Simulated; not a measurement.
Er+, configuration [Xe] 4f10 6s2 6p1 (not the ground configuration). Method: scalar-relativistic Kohn-Sham, BLYP, spin-unpolarised, spherical densities, point nucleus; computed with a radial shooting solver on a logarithmic mesh with Libxc functionals.

Normalised radial functions P(r) = r R(r), r in bohr:

```
   r/bohr * 6s, o 6p (the largest magnitude, 0.663, reaches the edge; | marks zero, & curves that meet)
 0.001602                             o*
 0.002171                             o*
 0.002966                             o *
 0.004052                             o *
 0.005535                             o *
 0.007502                             o  *
  0.01025                             |o *
    0.014                             |o*
  0.01898                             |*o
  0.02592                             *  o
  0.03542                           * |  o
    0.048                         *   |  o
  0.06557                         *   | o
  0.08958                            *o
   0.1224                          o  |  *
   0.1659                        o    |     *
   0.2266                           o |  *
   0.3096                        *    |   o
   0.4195                     *       |      o
   0.5732                            *|  o
    0.783                      o      |          *
    1.061                 o           |            *
     1.45                       o     *
    1.981           *                 |      o
    2.706  *                          |                   o
    3.667       *                     |                       o
     5.01                  *          |                o
    6.844                          *  |       o
    9.276                             * o
    12.67                             &
```

6s: eigenvalue -12.822 eV, 5 radial nodes at r = 0.0245, 0.0974, 0.253, 0.583, 1.44 bohr, <r> = 3.12 bohr, 90 % of the charge inside 4.50 bohr. 6p: eigenvalue -7.810 eV, 4 radial nodes at r = 0.0876, 0.255, 0.628, 1.69 bohr, <r> = 3.94 bohr, 90 % of the charge inside 5.73 bohr.

Timing: the calculation behind this took 0.18 s of wall time on one thread (processor not recorded).
